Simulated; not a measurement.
Polarisabilities and homonuclear dispersion coefficients (atomic units). All-electron calculation, non-relativistic Kohn-Sham, LDA (Slater exchange, Perdew-Wang correlation), spin-polarised, spherical densities, point nucleus; open shells are filled with parallel spins first (spin-orbit coupling, left out, can overturn this in heavy ions). Program: a radial shooting solver on a logarithmic mesh with Libxc functionals. Response by self-consistent Sternheimer equations with the Hartree and adiabatic LDA kernel. For heavy and open-shell atoms this level of theory can miss by tens of per cent. "Uncoupled" leaves out the induced potential. Quadrupole and octupole values are given only where no p, d or f shell is open. The Sternheimer factor gamma scales a distant field gradient at the nucleus by 1 - gamma.

species       configuration  alpha1 (bohr^3)  alpha1, uncoupled  alpha2 (bohr^5)  alpha3 (bohr^7)     C6     C8  Sternheimer gamma  recommended alpha1
At                 [Hg] 6p5            41.66              69.79                -                -  524.5      -                  -            42 +/- 4
At+                [Hg] 6p4            25.90              44.55                -                -  264.4      -                  -                   -
At2+               [Hg] 6p3            17.97              31.66                -                -  150.6      -                  -                   -
At3+               [Hg] 6p2            13.48              24.60                -                -  93.35      -                  -                   -
At4+               [Hg] 6p1            10.49              19.85                -                -  59.82      -                  -                   -
At5+                   [Hg]            8.420              16.44            19.43            94.96  39.21  562.7              -26.9                   -
At6+     [Xe] 4f14 5d10 6s1            5.540              8.813            9.799            41.94  20.08  225.0              -29.0                   -

Recommended values: Schwerdtfeger and Nagle, table of static dipole polarisabilities (2023 update), measured or computed.

Beside tabulated values, note that relativity, absent from the non-relativistic runs, is large for the heavy elements.

Time and hardware: 7 timed runs behind this needed 3.1 to 9.2 s of wall time each (median 3.4 s), on one thread (processor not recorded).
